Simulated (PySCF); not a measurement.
Compound: C4H4FNSe.
Atom-mapped SMILES: `[N:1]#[C:2][C@:3]1([F:4])[CH2:5][CH2:6][Se:7]1` (hydrogens: H8, H9 on C5; H10, H11 on C6)

Computed, not measured: PySCF 2.14.0, density-fitted response routines, TDDFT PBE0/def2-SVPD, vertical, gas phase, core orbitals frozen in the response. Isolated species at its PBE0-D3(BJ)/def2-SVP geometry (one conformer only). The PBE0/def2-SVPD calculation is non-relativistic and has no spin–orbit coupling, an omission that weighs most on selenium.

| state | λ (nm) | E (eV) | f | \|μ\| (D) | main configurations (H = HOMO, L = LUMO) |
| --- | --- | --- | --- | --- | --- |
| S1 | 324.9 | 3.82 | 0.0015 | 0.32 | H→L (98%) |
| S2 | 229.0 | 5.41 | 0.0031 | 0.39 | H→L+1 (96%) |
| S3 | 217.4 | 5.70 | 0.013 | 0.78 | H→L+2 (77%), H-1→L (19%) |
| S4 | 205.9 | 6.02 | 0.094 | 2.03 | H-1→L (73%), H→L+2 (15%) |
| S5 | 192.7 | 6.43 | 0.035 | 1.20 | H→L+3 (96%) |
| S6 | 180.9 | 6.85 | 0.0096 | 0.61 | H-2→L (33%), H-1→L+1 (27%), H-1→L+2 (14%) |

The lowest singlet lies at 3.82 eV (325 nm, ultraviolet) and is very weak; its leading configuration is HOMO→LUMO (98%). The most intense listed level is S4 at 6.02 eV (206 nm, f = 0.094), 2.21 eV above S1. Löwdin shares by element: HOMO selenium 73%, carbon 16% or more; LUMO selenium 53%, carbon 33% or more. The listed states span 3.04 eV, and the widest gap between neighbours is 1.60 eV (S1 to S2). The oscillator strengths of these states sum to 0.157; summed over the whole spectrum of an exact calculation they would give the number of electrons, 78 (Thomas–Reiche–Kuhn). Of the 6 states listed, 3 reach f = 0.01 and none stays under 0.0005. Only the lowest 6 singlets were computed, as vertical energies without vibronic structure.

The TDDFT PBE0/def2-SVPD run behind this (11 atoms in its input) took 47 s on one thread (processor not recorded).
